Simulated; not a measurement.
Pulling on the C2–H6 bond in CH6Sn (SMILES [CH3][SnH3]) (multiplicity 1 held, fragments rigid). Energies count from the point at 1.089 Å.
Geometry at that point (charge 0, multiplicity 1):
```xyz
8

Sn    -0.301     0.032    -0.006
C      1.844    -0.199     0.039
H     -0.976    -0.976    -1.217
H     -0.710     1.661    -0.350
H     -0.971    -0.399     1.511
H      2.099    -1.235     0.257
H      2.269     0.443     0.809
H      2.266     0.076    -0.927
```

Restricted levels (R-, RO-) in cc, def2 and unpolarised 6-31G sets keep to the state of the molecule at rest. U- levels take the lowest unrestricted solution at each point, which mixes spins at long bonds. Active spaces are followed from a long bond inwards. Of the coupled-cluster curves, these end over 12 kcal/mol above U-CCSD(T), on another limit or by the restricted method's failure: R-CCSD/def2-TZVPP. Curves can end on different states.

Frozen-core correlation. Filled d and f shells under p-block atoms count as core.

The values were computed with Gaussian orbitals. Values without a source in brackets are computed. In def2 rows elements past Kr take small-core potentials, without spin–orbit coupling.

Energies in kcal/mol.

```csv
R (Å),R-PBE/def2-TZVPP,U-wB97X-V/def2-TZVPP,R-CCSD/def2-TZVPP,"FIC-MRCISD+Q on CASSCF(2,2)/def2-TZVPP"
0.871,30.0,29.5,28.9,29.1
0.980,6.3,5.9,5.7,5.8
1.089,0.0,0.0,0.0,0.0
1.198,3.1,3.7,3.8,3.7
1.306,11.2,12.5,12.5,12.3
1.470,27.3,29.9,29.5,28.9
1.633,44.3,48.6,47.2,46.1
1.905,70.3,77.9,73.5,71.2
2.177,91.4,99.5,93.8,89.5
2.504,110.4,110.4,110.3,103.1
2.940,127.3,115.0,122.2,111.1
3.484,139.4,116.5,128.1,114.1
```

Doubts at one or more of the structures used: a restricted determinant that unrestricted orbitals would lower (R-PBE/def2-TZVPP, R-CCSD/def2-TZVPP); a spin-contaminated determinant (U-wB97X-V/def2-TZVPP); other coupled-cluster roots lie near (R-CCSD/def2-TZVPP); T1 above 0.05 (R-CCSD/def2-TZVPP).
